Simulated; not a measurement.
Po78+, configuration [He] 2s2 2p2.

All-electron calculation, scalar-relativistic Kohn-Sham, LB94 model potential, spin-polarised, spherical densities, finite nucleus; open shells are filled with parallel spins first (spin-orbit coupling, left out, can overturn this in heavy ions); Fermi nuclear charge, rms radius 5.5628 fm. Program: a radial shooting solver on a logarithmic mesh with Libxc functionals.

Energy parts (eV):
part                  energy
kinetic            380976.62
electron-nucleus  -700927.73
Hartree             11191.65
(The LB94 potential has no energy functional, so no total or exchange-correlation energy is given.)

Orbitals (lengths in bohr, moments of r in powers of bohr; <r^-3> diverges for s and p1/2; r(max) is where P^2 peaks):
orbital  occ.  eigenvalue (eV)      <r>  <r^-3>      <r^2>    r(max)
1s up       1        -103023.0  0.01548       -  0.0003329  0.009465
1s down     1        -103038.4  0.01548       -  0.0003326  0.009466
2s up       1        -25319.65  0.06341       -   0.004757   0.05420
2s down     1        -25237.69  0.06347       -   0.004766   0.05422
2p up       2        -22985.03  0.05726   35530   0.003989   0.04491
2p down     0        -22907.75  0.05729   35600   0.003994   0.04488

The highest occupied level is 2p up at -22985 eV. For comparison, the ionisation energy in NIST's Atomic Spectra Database is 24860 eV (theoretical). In exact Kohn-Sham theory the highest level is minus the ionisation energy; the functional's error, spin-orbit coupling or QED terms that a run lacks, the filling of open shells and the uncertainty of a tabulated value can all part the two. Spin moment in Bohr magnetons: 2. The electron density at the nucleus is 3.398e+06 e/bohr^3 (large components only). Summed over all electrons, <r^2> = 0.01817 bohr^2, which gives a Langevin (diamagnetic) susceptibility term of -0.0144 x 10^-6 cm^3/mol. The spin density at the nucleus is 135.2 e/bohr^3 (1s -255.4, 2s 390.6).

Timing: the calculation behind this took 0.05 s (wall time) on one thread (processor not recorded).
